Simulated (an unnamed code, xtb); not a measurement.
## Two isomers of C4HClN2O

Structure a: `N#Cc1cnc(Cl)o1`, a singlet. Structure b: `N#Cc1nc(Cl)co1`, a singlet. Both are isolated molecules in the gas phase, relaxed with B3LYP-D3(BJ)/def2-SVP.

Which of the two would you expect CCSD(T)/def2-SVP + ΔMP2/def2-TZVPP electronic energies to favour?

Structure a; the calculation gives E(b) − E(a) = +9.9 kJ/mol.

The same difference at several levels:

```csv
level,geometry,E(b) − E(a) (kJ/mol),departure from the last row (kJ/mol),"job, with rough time for the two"
GFN2-xTB,GFN2-xTB,+8.7,−1.1,optimisation
HF/STO-3G,GFN2-xTB,+1.2,−8.7,"single point, 0.44 s"
r2SCAN-D4/def2-SVP,GFN2-xTB,+11.3,+1.4,"single point, 4.9 s"
B3LYP-D3(BJ)/def2-SVP,B3LYP-D3(BJ)/def2-SVP,+10.4,+0.5,"optimisation, 42 s"
HF/def2-SVP,B3LYP-D3(BJ)/def2-SVP,+16.1,+6.2,part of the CCSD(T) run
MP2/def2-SVP,B3LYP-D3(BJ)/def2-SVP,+7.2,−2.7,part of the CCSD(T) run
CCSD(T)/def2-SVP,B3LYP-D3(BJ)/def2-SVP,+10.4,+0.6,single point
CCSD(T)/def2-SVP + ΔMP2/def2-TZVPP,B3LYP-D3(BJ)/def2-SVP,+9.9,,"single point, 69 s"
```

As drawn, both hold the same kinds of bond in the same numbers.

HF/STO-3G finds them nearly level. The largest departure from CCSD(T)/def2-SVP + ΔMP2/def2-TZVPP is that of HF/STO-3G, 8.7 kJ/mol. The last row adds to CCSD(T) the change of the MP2 difference between the two basis sets, here −0.6 kJ/mol.

With thermal terms from frequencies at re-optimised GFN2-xTB minima (ideal gas, soft modes damped towards free rotors, one conformer each, 298.15 K, 1 atm): on the last row, ΔE + ΔZPE = +9.6, ΔH = +9.6, ΔG = +9.7 kJ/mol.

The correlated steps freeze 12 core orbitals. Run with the unnamed code, xtb 6.7.1; the last row on 2 threads of Arm Neoverse V2 on a shared host.
